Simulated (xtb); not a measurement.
xtb input (GFN2-xTB):

```bash
xtb mol.xyz --gfn 2 --ohess tight --chrg 0 --uhf 1
```
mol.xyz:
```
17

C      2.43021543    -0.46741229    -0.31429461
C      1.62315656    -0.32344098     0.88519874
C      0.31406705    -0.04366758     1.00337774
C     -0.72466573     0.14336613    -0.08893055
C     -1.29260720     1.55741528    -0.01833294
C     -1.75296177    -0.97009114    -0.09143522
H      1.89140100    -0.35250745    -1.27685804
H      3.21720997     0.27312860    -0.30758571
H      2.89802816    -1.44593379    -0.37605960
H      2.18106137    -0.43884953     1.79267042
H     -0.20717853     0.07271431    -1.06329989
H     -2.03613938     1.70590075    -0.85520543
H     -1.87728673     1.63294381     0.91713608
H     -0.53173204     2.27849742    -0.10578282
H     -2.45172624    -0.85719170    -0.90932941
H     -1.30775062    -1.98039800    -0.15402176
H     -2.31431252    -0.89130025     0.85463002
```

Output:

```
           -------------------------------------------------
          |                Calculation Setup                |
           -------------------------------------------------

           -------------------------------------------------
          |                 G F N 2 - x T B                 |
           -------------------------------------------------

        Reference                      10.1021/acs.jctc.8b01176
      * Hamiltonian:
        H0-scaling (s, p, d)           1.850000    2.230000    2.230000
        zeta-weighting                 0.500000
      * Dispersion:
        s8                             2.700000
        a1                             0.520000
        a2                             5.000000
        s9                             5.000000
      * Repulsion:
        kExp                           1.500000    1.000000
        rExp                           1.000000
      * Coulomb:
        alpha                          2.000000
        third order                    shell-resolved
        anisotropic                    true
        a3                             3.000000
        a5                             4.000000
        cn-shift                       1.200000
        cn-exp                         4.000000
        max-rad                        5.000000

          ...................................................
          :                      SETUP                      :
          :.................................................:
          :  # basis functions                  35          :
          :  # atomic orbitals                  35          :
          :  # shells                           23          :
          :  # electrons                        35          :
          :  max. iterations                   250          :
          :  Hamiltonian                  GFN2-xTB          :
          :  restarted?                      false          :
          :  GBSA solvation                  false          :
          :  PC potential                    false          :
          :  electronic temp.          300.0000000     K    :
          :  accuracy                    1.0000000          :
          :  -> integral cutoff          0.2500000E+02      :
          :  -> integral neglect         0.1000000E-07      :
          :  -> SCF convergence          0.1000000E-05 Eh   :
          :  -> wf. convergence          0.1000000E-03 e    :
          :  Broyden damping             0.4000000          :
          :  net charge                          0          :
          :  unpaired electrons                  1          :
          ...................................................

 iter      E             dE          RMSdq      gap      omega  full diag
   1    -18.5882446 -0.185882E+02  0.346E+00    3.45       0.0  T
   2    -18.6167403 -0.284958E-01  0.194E+00    3.43       1.0  T
   3    -18.6157007  0.103968E-02  0.756E-01    3.52       1.0  T
   4    -18.6142386  0.146205E-02  0.539E-01    3.33       1.0  T
   5    -18.6184299 -0.419128E-02  0.865E-02    3.46       1.0  T
   6    -18.6184576 -0.277318E-04  0.471E-02    3.45       1.0  T
[...]
          |               Frequency Printout                |
           -------------------------------------------------
Molecule has the following symmetry elements: (sigma)
It seems to be the Cs point group
 projected vibrational frequencies (cm⁻¹)
eigval :       -0.00    -0.00    -0.00    -0.00     0.00     0.00
eigval :        3.92   125.97   129.50   190.10   201.30   223.98
eigval :      314.99   401.23   491.38   550.40   758.19   810.53
eigval :      932.43   938.97   983.78   990.98  1001.19  1024.71
eigval :     1115.04  1126.76  1177.97  1256.34  1268.47  1280.78
eigval :     1367.51  1399.05  1412.77  1477.51  1480.45  1491.37
eigval :     1494.91  1499.64  1505.58  1805.20  2765.50  2977.83
eigval :     3004.39  3013.56  3025.68  3030.36  3032.64  3037.58
eigval :     3040.08  3040.27  3048.28
 reduced masses (amu)
   1: 10.02   2:  9.06   3: 10.40   4:  9.71   5:  9.37   6: 10.01   7:  8.76   8:  1.40
   9:  8.38  10:  2.94  11:  6.56  12:  2.20  13:  8.00  14:  8.27  15: 10.67  16:  9.22
  17:  2.41  18:  8.60  19:  7.81  20:  2.56  21:  4.11  22:  6.04  23:  4.33  24:  6.50
  25:  5.48  26:  7.72  27:  5.96  28:  3.00  29:  4.71  30:  6.02  31:  2.88  32:  3.05
  33:  3.01  34:  1.62  35:  1.63  36:  1.57  37:  1.59  38:  1.54  39:  1.57  40: 11.84
  41:  1.71  42:  1.78  43:  1.96  44:  1.45  45:  1.85  46:  1.84  47:  1.95  48:  1.93
  49:  1.37  50:  1.36  51:  1.75
 IR intensities (km·mol⁻¹)
   1:  0.04   2:  0.15   3:  0.03   4:  0.02   5:  0.12   6:  0.07   7:  0.54   8:  0.46
   9:  1.47  10:  0.00  11:  0.00  12:  0.41  13:  0.65  14:  1.21  15:  0.47  16:  4.93
  17: 12.38  18:  3.36  19:  1.75  20:  2.01  21:  0.17  22: 29.76  23:  1.28  24:  0.61
  25: 12.32  26:  5.30  27:  1.88  28: 13.04  29:  3.17  30:  0.96  31:  1.78  32:  2.02
  33:  0.49  34:  2.48  35:  2.60  36:  0.86  37:  0.48  38:  3.22  39:  4.28  40: 21.40
  41: 48.29  42: 27.58  43: 30.93  44: 31.30  45:  0.66  46: 79.60  47: 10.66  48: 47.14
  49: 29.85  50: 36.71  51: 34.90
 Raman intensities (Ä⁴*amu⁻¹)
   1:  0.00   2:  0.00   3:  0.00   4:  0.00   5:  0.00   6:  0.00   7:  0.00   8:  0.00
   9:  0.00  10:  0.00  11:  0.00  12:  0.00  13:  0.00  14:  0.00  15:  0.00  16:  0.00
  17:  0.00  18:  0.00  19:  0.00  20:  0.00  21:  0.00  22:  0.00  23:  0.00  24:  0.00
  25:  0.00  26:  0.00  27:  0.00  28:  0.00  29:  0.00  30:  0.00  31:  0.00  32:  0.00
  33:  0.00  34:  0.00  35:  0.00  36:  0.00  37:  0.00  38:  0.00  39:  0.00  40:  0.00
  41:  0.00  42:  0.00  43:  0.00  44:  0.00  45:  0.00  46:  0.00  47:  0.00  48:  0.00
  49:  0.00  50:  0.00  51:  0.00
 output can be read by thermo (or use thermo option).
 writing <g98.out> molden fake output.
 recommended (thermochemical) frequency scaling factor: 1.0
           -------------------------------------------------
          |             Thermodynamic Functions             |
           -------------------------------------------------

cs  symmetry found (for desy threshold:  0.10E+00) used in thermo

          ...................................................
          :                      SETUP                      :
          :.................................................:
          :  # frequencies                          45      :
          :  # imaginary freq.                       0      :
          :  linear?                             false      :
          :  only rotor calc.                    false      :
          :  symmetry                               cs      :
          :  rotational number                       1      :
          :  scaling factor                  1.0000000      :
          :  rotor cutoff                   50.0000000 cm⁻¹ :
          :  imag. cutoff                  -20.0000000 cm⁻¹ :
          :.................................................:

    mode    ω/cm⁻¹     T·S(HO)/kcal·mol⁻¹    T·S(FR)/kcal·mol⁻¹   T·S(vib)
   ------------------------------------------------------------------------
       1      3.92    -2.94259 (  0.00%)    -1.80450 (100.00%)    -1.80455
       2    125.97    -0.89642 ( 97.58%)    -0.78262 (  2.42%)    -0.89366
       3    129.50    -0.88056 ( 97.83%)    -0.77444 (  2.17%)    -0.87825
       4    190.10    -0.66392 ( 99.52%)    -0.66078 (  0.48%)    -0.66391
       5    201.30    -0.63242 ( 99.62%)    -0.64383 (  0.38%)    -0.63247
Note: The following floating-point exceptions are signalling: IEEE_UNDERFLOW_FLAG IEEE_DENORMAL
normal termination of xtb
       6    223.98    -0.57445 ( 99.75%)    -0.61223 (  0.25%)    -0.57454
   ------------------------------------------------------------------------

   temp. (K)  partition function   enthalpy   heat capacity  entropy
                                   cal/mol     cal/K/mol   cal/K/mol   J/K/mol
 298.15  VIB  0.206E+04             3549.395     21.634     23.235
         ROT  0.191E+06              888.752      2.981     27.147
         INT  0.394E+09             4438.147     24.615     50.382
         TR   0.734E+27             1481.254      4.968     39.150
         TOT                        5919.4009    29.5831    89.5320   374.6019

       T/K    H(0)-H(T)+PV         H(T)/Eh          T*S/Eh         G(T)/Eh
   ------------------------------------------------------------------------
    298.15    0.943317E-02    0.158082E+00    0.425395E-01    0.115542E+00
   ------------------------------------------------------------------------

         :::::::::::::::::::::::::::::::::::::::::::::::::::::
         ::                  THERMODYNAMIC                  ::
         :::::::::::::::::::::::::::::::::::::::::::::::::::::
         :: total free energy         -18.223044964945 Eh   ::
         ::.................................................::
         :: total energy              -18.338586944171 Eh   ::
         :: zero point energy           0.148648356851 Eh   ::
         :: G(RRHO) w/o ZPVE           -0.033106377624 Eh   ::
         :: G(RRHO) contrib.            0.115541979227 Eh   ::
         :::::::::::::::::::::::::::::::::::::::::::::::::::::

optimized geometry written to: xtbopt.xyz

           -------------------------------------------------
          | TOTAL ENERGY              -18.338586944171 Eh   |
          | TOTAL ENTHALPY            -18.180505421513 Eh   |
          | TOTAL FREE ENERGY         -18.223044964945 Eh   |
          | GRADIENT NORM               0.000151654331 Eh/α |
          | HOMO-LUMO GAP               3.347345360639 eV   |
           -------------------------------------------------

------------------------------------------------------------------------
------------------------------------------------------------------------
 total:
 SCF:
 ANC optimizer:
 analytical hessian:
```
